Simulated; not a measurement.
Reactions of `[CH3][W]([CH3])(=[O])=[S]`.

Program: an electronic-structure code. Geometries: PBE0-D4/def2-TZVP. ΔE: electronic, gas phase. CCSD(T)/CBS is the MP2 limit (def2-TZVPP, def2-QZVPP) plus CCSD(T) − MP2 in def2-TZVPP, frozen cores. This one scheme is used for every species. Elements past krypton have def2 core potentials. For Ge, Na, W outer-core shells are correlated without core-valence functions, which leaves a few kJ/mol of doubt a bond. Scalar relativity is left out up to krypton. One conformer a species, not always the lowest.

```tsv
reaction	CCSD(T)/CBS(def2) (kJ/mol)
`[CH3][W]([CH3])(=[O])=[S]` + `BCB(C)Cl` → `[CH3][W](=[O])(=[S])[Cl]` + `BCB(C)C`	-53
`[CH3][W]([CH3])(=[O])=[S]` + `[F][Na]` → `[CH3][W](=[O])([F])=[S]` + `[CH3][Na]`	65
`[CH3][W]([CH3])(=[O])=[S]` + HCl → `[CH3][W](=[O])(=[S])[Cl]` + CH₄	?
`[CH3][W]([CH3])(=[O])=[S]` + `C[O][Ge]([OH])([F])[Cl]` → `[CH3][W](=[O])([F])=[S]` + `C[O][Ge]([CH3])([OH])[Cl]`	-89
`[CH3][W]([CH3])(=[O])=[S]` + `C[O][Zn][NH2]` → `[CH3][W]([NH2])(=[O])=[S]` + `C[O][Zn][CH3]`	-84
`[CH3][W]([CH3])(=[O])=[S]` + H₂O → `[CH3][W](=[O])([OH])=[S]` + CH₄	-126
`[CH3][W]([CH3])(=[O])=[S]` + H–F → `[CH3][W](=[O])([F])=[S]` + CH₄	?
`[CH3][W]([CH3])(=[O])=[S]` + `O[SiH2]C(F)F` → `[CH3][W](=[O])([OH])=[S]` + `C[SiH2]C(F)F`	?
`[CH3][W]([CH3])(=[O])=[S]` + `N[Si](N)([SiH3])Cl` → `[CH3][W](=[O])(=[S])[Cl]` + `C[Si](N)(N)[SiH3]`	-31
`[CH3][W]([CH3])(=[O])=[S]` + `OB(O)[SiH3]` → `[CH3][W](=[O])([OH])=[S]` + `CB(O)[SiH3]`	-7
```

**Question.** Fill in the missing values. (Best estimate.)

**Answer.** Computed: `[CH3][W]([CH3])(=[O])=[S]` + HCl → `[CH3][W](=[O])(=[S])[Cl]` + CH₄: -153.9 kJ/mol; `[CH3][W]([CH3])(=[O])=[S]` + H–F → `[CH3][W](=[O])([F])=[S]` + CH₄: -142.8 kJ/mol; `[CH3][W]([CH3])(=[O])=[S]` + `O[SiH2]C(F)F` → `[CH3][W](=[O])([OH])=[S]` + `C[SiH2]C(F)F`: -33.5 kJ/mol.

Largest T1 diagnostic: 0.023, for `[CH3][W]([CH3])(=[O])=[S]`.

Wall times of runs on species here (2 to 12 atoms): CCSD(T)/def2-QZVPP single point (6 runs), 0.75 to 4.8 s each on 2 threads, plus one NVIDIA H100 GPU for one of the runs; PBE0-D4/def2-TZVP vibrational analysis (15 runs), 0.8 s to 3.5 min each on 2 to 4 threads, plus one NVIDIA H100 GPU for one of the runs. They ran on various AMD EPYC, Arm Neoverse and Intel Xeon processors (where recorded). Some hosts and some GPUs were shared, so the times are rough. The program was a development build.
